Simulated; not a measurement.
All-electron atom: W2+ in [Kr] 4d10 4f14 5s2 5p5.5 5d4.5 (fractional occupations, a model configuration).

Calculated with a radial shooting solver on a logarithmic mesh with Libxc functionals: Dirac Kohn-Sham, PBE, spin-unpolarised, spherical densities, finite nucleus; open shells fill j = l - 1/2 first; Fermi nuclear charge, rms radius 5.3658 fm.

Energy parts (eV):
part                       energy
total                  -439785.36
kinetic                 495253.01
electron-nucleus      -1097118.94
Hartree                 170913.07
exchange-correlation     -8832.49

Orbitals (lengths in bohr, moments of r in powers of bohr; r(90%) holds 90 % of the orbital's charge):
| orbital | occ. | eigenvalue (eV) | r(90%) | <r^4> | small-component weight |
|---|---|---|---|---|---|
| 1s1/2 | 2 | -69389.27 | 0.0334 | 5.822e-07 | 7.79e-02 |
| 2s1/2 | 2 | -11982.93 | 0.120 | 0.00008711 | 1.76e-02 |
| 2p1/2 | 2 | -11462.18 | 0.106 | 0.00005245 | 1.77e-02 |
| 2p3/2 | 4 | -10109.48 | 0.116 | 0.00007642 | 1.60e-02 |
| 3s1/2 | 2 | -2772.664 | 0.295 | 0.003219 | 5.81e-03 |
| 3p1/2 | 2 | -2540.161 | 0.287 | 0.002840 | 5.75e-03 |
| 3p3/2 | 4 | -2247.661 | 0.307 | 0.003753 | 5.26e-03 |
| 3d3/2 | 4 | -1855.285 | 0.280 | 0.002549 | 5.14e-03 |
| 3d5/2 | 6 | -1791.673 | 0.286 | 0.002775 | 5.01e-03 |
| 4s1/2 | 2 | -585.4690 | 0.646 | 0.07573 | 1.91e-03 |
| 4p1/2 | 2 | -488.9361 | 0.662 | 0.08277 | 1.82e-03 |
| 4p3/2 | 4 | -421.1587 | 0.709 | 0.1095 | 1.63e-03 |
| 4d3/2 | 4 | -262.4072 | 0.757 | 0.1410 | 1.44e-03 |
| 4d5/2 | 6 | -249.9165 | 0.774 | 0.1540 | 1.39e-03 |
| 5s1/2 | 2 | -95.6042 | 1.53 | 2.411 | 4.27e-04 |
| 5p1/2 | 2 | -66.9748 | 1.71 | 3.733 | 3.52e-04 |
| 5p3/2 | 3.5 | -57.0968 | 1.86 | 5.237 | 3.01e-04 |
| 4f5/2 | 6 | -51.3426 | 0.997 | 0.4889 | 9.83e-04 |
| 4f7/2 | 8 | -49.1017 | 1.01 | 0.5265 | 9.61e-04 |
| 5d3/2 | 4 | -20.7073 | 2.83 | 27.63 | 1.46e-04 |
| 5d5/2 | 0.5 | -19.8531 | 2.92 | 31.26 | 1.37e-04 |

The highest occupied level is 5d5/2 at -19.853 eV. The density falls to 0.001 e/bohr^3 at r = 3.74 bohr. The electron density at the nucleus is 1.424e+06 e/bohr^3.

The run behind this needed 0.23 s of wall time on one thread (processor not recorded).
